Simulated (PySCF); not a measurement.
Identify the unknown among the candidates.

All candidates are C3H7NSi.

* Triplet: lowest triplet excitation (Tamm–Dancoff): 3.56 eV [TDA CAM-B3LYP/def2-SVPD]
* NMR, other nuclei: isotropic shieldings of nuclei other than C and H, by class: -99 (1 N), 426 (1 Si) ppm [GIAO PBE0/pcSseg-1]
* Rotational structure: rotational constants A, B, C: 4.715, 4.005, 2.222 GHz [GFN2-xTB]
* Polarisability: 72.6 au [CAM-B3LYP/def2-SVPD]
* Dipole: 2.31 D [CAM-B3LYP/def2-SVPD]
* 13C NMR: chemical shifts (computed TMS as zero) by class: 178.5 (1 C), 158.1 (1 C), 147.3 (1 C) ppm [GIAO PBE0/pcSseg-1]
* 1H NMR: chemical shifts (computed TMS as zero) by class: 11.48 (1 H), 8.59 (1 H), 6.79 (1 H), 6.61 (1 H), 4.16 (3 H) ppm [GIAO PBE0/pcSseg-1]

The electronic properties come from PySCF, for the isolated species, density fitting. Levels stand in brackets. Isolated species at its GFN2-xTB geometry (one conformer only). NMR values are class means; diastereotopic atoms form classes of their own.

Question: Which candidate is it?
A. `CC[SiH2]C#N`
B. `C=C[SiH2]N=C`
C. `[SiH3]NC1C=C1`
D. `[H]/N=C/C(=C)[SiH3]`

Answer: D. It is `[H]/N=C/C(=C)[SiH3]`. Numbering: `[H]/[N:5]=[CH:4]/[C:2](=[CH2:1])[SiH3:3]`. Its formula, C3H7NSi, gives 2 degrees of unsaturation: 0 rings and 2 π bonds in the structure found. 3 carbons fall into 3 classes; from least to most shielded: imine carbon [C4] (178.5 ppm), fully substituted alkene carbon [C2] (158.1 ppm), terminal =CH2 carbon [C1] (147.3 ppm). Hydrogen classes from least to most shielded: 1 H on an imine nitrogen, N5 (11.48 ppm), 1 H on an imine carbon, C4 (8.59 ppm), 1 H on a terminal =CH2 carbon, C1 (6.79 ppm), 1 H on a terminal =CH2 carbon, C1 (6.61 ppm), 3 H on an SiH3 silicon, Si3 (4.16 ppm, a mean of values up to 0.5 ppm apart in this geometry). The other shieldings belong to: -99 ppm, imine nitrogen [N5]; 426 ppm, SiH3 silicon [Si3]. The optimised geometry has point group Cs and is an asymmetric top.

The others, at the same levels:
- `C=C[SiH2]N=C` fails: its computed 13C shifts are 170.7 (1 C), 143.2 (1 C), 142.0 (1 C) ppm, 1H shifts are 8.77 (1 H), 8.65 (1 H), 6.83 (1 H), 6.40 (1 H), 6.23 (1 H), 5.24 (2 H) ppm and rotational constant A is 10.065 GHz (against 4.715 GHz).
- `[SiH3]NC1C=C1` fails: it has 2 carbon classes against 3; its computed 13C shifts are 133.6 (2 C), 33.5 (1 C) ppm, 1H shifts are 7.97 (2 H), 4.71 (3 H), 2.89 (1 H), -1.00 (1 H) ppm and rotational constant A is 15.781 GHz (against 4.715 GHz).
- `CC[SiH2]C#N` fails: its computed 13C shifts are 123.7 (1 C), 11.1 (1 C), 7.0 (1 C) ppm, 1H shifts are 4.37 (2 H), 1.35 (3 H), 0.99 (2 H) ppm and rotational constant A is 5.963 GHz (against 4.715 GHz).

Each candidate is one conformer, not necessarily the lowest. The conformers computed, where there is a choice (atom-mapped SMILES and torsion angles):
- `[H]/[N:5]=[CH:4]/[C:2](=[CH2:1])[SiH3:3]`: C1–C2–C4–N5 180°
- `[CH2:1]=[CH:2][SiH2:3][N:4]=[CH2:5]`: C1–C2–Si3–N4 133°, C2–Si3–N4–C5 -122°
- `[SiH3:1][NH:2][CH:3]1[CH:4]=[CH:5]1`: Si1–N2–C3–C4 -117°
- `[CH3:1][CH2:2][SiH2:3][C:4]#[N:5]`: C1–C2–Si3–C4 58°

Wall time of the runs with 12 atoms in the input: PBE0/pcSseg-1 NMR shielding (4 runs), 14 to 38 s each; TDDFT B3LYP/def2-SVPD (2 runs), 16 to 30 s each; TDDFT PBE0/def2-SVPD, 26 s; TDDFT CAM-B3LYP/def2-SVPD, 40 s. They ran on one thread of various Arm Neoverse and Intel Xeon processors. The times give a sense of scale, and aren't a controlled comparison. The hosts were shared, so the times are rough.
